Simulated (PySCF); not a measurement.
# Dipole response of At⁻ (astatine, charge -1)

[Rn], closed-shell 1S. Computed with PySCF 2.14 in aug-cc-pwCVTZ-DK3 with one added diffuse shell each of s, d, f type (12s10p9d6f1g, 138 functions), with scalar relativity by spin-free X2C-1e. Coupled (time-dependent) response in atomic units; α is the mean over directions.

```tsv
method	mean α (bohr³)	C₆ (like pair)	S(−4)
M06	95.71	1496	3457
```

S(−4) is the Cauchy moment in α(ω) = α(0) + S(−4) ω² + …

α(iu) at M06:

```json
{"u (hartree)": "0", "α(iu) (bohr³)": "95.71"}
{"u (hartree)": "0.0500", "α(iu) (bohr³)": "88.25"}
{"u (hartree)": "0.100", "α(iu) (bohr³)": "73.77"}
{"u (hartree)": "0.200", "α(iu) (bohr³)": "49.38"}
{"u (hartree)": "0.300", "α(iu) (bohr³)": "34.62"}
{"u (hartree)": "0.500", "α(iu) (bohr³)": "19.72"}
{"u (hartree)": "0.750", "α(iu) (bohr³)": "11.74"}
{"u (hartree)": "1.00", "α(iu) (bohr³)": "7.950"}
{"u (hartree)": "1.50", "α(iu) (bohr³)": "4.541"}
{"u (hartree)": "2.00", "α(iu) (bohr³)": "3.048"}
{"u (hartree)": "3.00", "α(iu) (bohr³)": "1.714"}
{"u (hartree)": "5.00", "α(iu) (bohr³)": "0.7838"}
```

For an ion, C₆ is the dispersion term alone; charge-induced terms of lower order in 1/R come first.

Spin-orbit coupling, which splits the p, d and f shells strongly at this Z, is absent.
